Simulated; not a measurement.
An input meant for CoC₃NO₄⁺, that is Co(NO)(CO)3 with one electron fewer (charge 1, doublet).

```yaml
crystal:
  periodic: [true, true, true]
  atoms:
    - {symbol: Co, position_ang: [0.001325, -0.001240, 0.164978]}
    - {symbol: N, position_ang: [0.002810, -0.004177, 1.809250]}
    - {symbol: O, position_ang: [0.001573, -0.003979, 2.962405]}
    - {symbol: C, position_ang: [1.622625, -0.004859, -0.597524]}
    - {symbol: O, position_ang: [2.671625, -0.007976, -1.061943]}
    - {symbol: C, position_ang: [-0.808140, 1.410204, -0.584396]}
    - {symbol: O, position_ang: [-1.332451, 2.324125, -1.038215]}
    - {symbol: C, position_ang: [-0.815562, -1.402526, -0.595791]}
    - {symbol: O, position_ang: [-1.343814, -2.309562, -1.058754]}
basis:
  gaussian: {orbitals: cc-pVDZ, nuclear_model: gaussian}
total_charge: 1
magnetization: {spin_polarized: true, initial_magnetization: 1}
hamiltonian: {xc: {name: PBE}, dispersion: d4}
scf: {lower_state_search: full}
output: {forces: true}
```

```sh
$ dft run in.yaml --threads 4 --pin off --events-out ev --progress --plain --max-ram 8704MiB
```

Shortened log:

```
Error: YAML parse error: error: line 2 column 3: crystal: missing field `lattice` (a structure is typed as `lattice` and `atoms`, a molecule's as `atoms` in Å alone, or read from a run's directory, `checkpoint`)
 --> <input>:2:3
1 | crystal:
2 |   periodic: [true, true, true]
3 |   atoms:
4 |     - {symbol: Co, position_ang: [0.001325, -0.001240, 0.164978]}
```

Q: Something in this input is off. What?

A: The species is marked periodic without a cell. The input was rejected before any iteration.

Timing: the run behind this (9 atoms in its input) lasted 0.05 s of wall time on 4 threads of Intel Xeon 6975P-C. The host was shared, so the time is rough. The program was a development build.
